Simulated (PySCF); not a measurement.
A series of related molecules.

All values: CAM-B3LYP/def2-SVPD (PySCF) at PBE0-D3(BJ)/def2-SVP geometries, gas phase, one conformer each. Core orbitals are frozen in the response; Δα² is half the sum of the squared differences of the principal polarisabilities.

Question: Rank by vertical ionisation energy (ΔSCF), lowest first.
A. `OCB(F)F`
B. `[H]/N=C/CO`
C. `CC(=S)CO`
D. `C/N=C/CO`

Answer: C (9.27 eV), D (10.28 eV), B (10.59 eV), A (11.14 eV).

Question: Rank by polarisability anisotropy Δα, highest first.
A. `[OH:1][CH2:2][B:3]([F:4])[F:5]` with H–O1–C2–B3 -37°, O1–C2–B3–F4 -170°
B. `[CH3:1][C:2](=[S:3])[CH2:4][OH:5]` with C1–C2–C4–O5 175°, C2–C4–O5–H 5°
C. `[CH3:1]/[N:2]=[CH:3]/[CH2:4][OH:5]` with N2–C3–C4–O5 0°, C3–C4–O5–H 0°
D. `[OH:1][CH2:2][CH2:3][SiH3:4]` with H–O1–C2–C3 -61°, O1–C2–C3–Si4 -46°
E. `[H]/[N:1]=[CH:2]/[CH2:3][OH:4]` with N1–C2–C3–O4 0°, C2–C3–O4–H 0°

Answer: B (4.01 Å³), C (3.51 Å³), E (2.22 Å³), D (1.42 Å³), A (0.95 Å³).

Question: Rank by dipole moment, lowest first.
A. `[H]/[N:1]=[CH:2]/[CH2:3][OH:4]` with N1–C2–C3–O4 0°, C2–C3–O4–H 0°
B. `[OH:1][CH2:2][CH2:3][SiH3:4]` with H–O1–C2–C3 -61°, O1–C2–C3–Si4 -46°
C. `[OH:1][CH2:2][B:3]([F:4])[F:5]` with H–O1–C2–B3 -37°, O1–C2–B3–F4 -170°
D. `[CH3:1][C:2](=[S:3])[CH2:4][OH:5]` with C1–C2–C4–O5 175°, C2–C4–O5–H 5°
E. `[CH3:1]/[N:2]=[CH:3]/[CH2:4][OH:5]` with N2–C3–C4–O5 0°, C3–C4–O5–H 0°

Answer: C (0.89 D), B (1.99 D), D (3.07 D), E (3.28 D), A (3.44 D).

All values together:

```tsv
SMILES	formula	μ (D)	HOMO (eV)	LUMO (eV)	α (Å³)	Δα (Å³)	electrons	α per electron (Å³)	ΔSCF removal energy (eV)
CC(=S)CO	C3H6OS	3.07	-8.40	-1.20	9.49	4.01	48	0.198	9.27
[H]/N=C/CO	C2H5NO	3.44	-9.36	0.61	5.71	2.22	32	0.178	10.59
OCB(F)F	CH3BF2O	0.89	-9.81	0.64	4.72	0.95	40	0.118	11.14
C/N=C/CO	C3H7NO	3.28	-9.21	0.78	7.77	3.51	40	0.194	10.28
OCC[SiH3]	C2H8OSi	1.99	-9.57	0.93	8.74	1.42	42	0.208	10.53
```

Conformers: `[CH3:1][C:2](=[S:3])[CH2:4][OH:5]` with C1–C2–C4–O5 175°, C2–C4–O5–H 5°; `[H]/[N:1]=[CH:2]/[CH2:3][OH:4]` with N1–C2–C3–O4 0°, C2–C3–O4–H 0°; `[OH:1][CH2:2][B:3]([F:4])[F:5]` with H–O1–C2–B3 -37°, O1–C2–B3–F4 -170°; `[CH3:1]/[N:2]=[CH:3]/[CH2:4][OH:5]` with N2–C3–C4–O5 0°, C3–C4–O5–H 0°; `[OH:1][CH2:2][CH2:3][SiH3:4]` with H–O1–C2–C3 -61°, O1–C2–C3–Si4 -46°.

Question: By how much does the ΔSCF value exceed −ε(HOMO) over the species that have both?

Answer: By 0.88 to 1.33 eV, 1.10 eV on average, over 5 species.

Timing: 5 timed runs behind this (TDDFT CAM-B3LYP/def2-SVPD; inputs of 8 to 12 atoms) took 26 to 94 s of wall time each (median 82 s), on one thread (processor not recorded).
